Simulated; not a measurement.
Values are calculated unless marked as measured or tabulated.
Mn2+, configuration [Ar] 3d5. Level of theory: scalar-relativistic Kohn-Sham, r2SCAN, spin-unpolarised, spherical densities, finite nucleus; meta-GGA in the generalised Kohn-Sham scheme; Fermi nuclear charge, rms radius 3.7057 fm (a radial shooting solver on a logarithmic mesh with Libxc functionals).

Unscreened Slater integrals over Kohn-Sham orbitals (eV).

| integral | value |
|---|---|
| F0(3d,3d) | 22.103 |
| F2(3d,3d) | 10.125 |
| F4(3d,3d) | 6.2793 |
| F0(3d,3p) | 24.316 |
| F2(3d,3p) | 11.410 |
| G1(3d,3p) | 14.187 |
| G3(3d,3p) | 8.5519 |
| F0(3d,3s) | 24.922 |
| G2(3d,3s) | 10.736 |
| F0(3d,2p) | 31.213 |
| F2(3d,2p) | 5.5320 |
| G1(3d,2p) | 3.9516 |
| G3(3d,2p) | 2.2384 |
| F0(3p,3p) | 27.193 |
| F2(3p,3p) | 13.630 |
| F0(3p,3s) | 27.943 |
| G1(3p,3s) | 18.553 |
| F0(3p,2p) | 36.992 |
| F2(3p,2p) | 7.1924 |
| G0(3p,2p) | 2.7897 |
| G2(3p,2p) | 2.9089 |
| F0(3s,3s) | 28.767 |
| F0(3s,2p) | 38.284 |
| G1(3s,2p) | 3.0833 |
| F0(2p,2p) | 100.71 |
| F2(2p,2p) | 47.391 |

Derived for the open shells (J is the average intra-shell exchange parameter used in DFT+U). 3d: Racah B = F2/49 - 5 F4/441 = 0.1354 eV, C = 35 F4/441 = 0.4984 eV, C/B = 3.68, F4/F2 = 0.620, J = (F2 + F4)/14 = 1.172 eV.

Run time: the run behind this took 0.05 s (wall time) on one thread (processor not recorded).
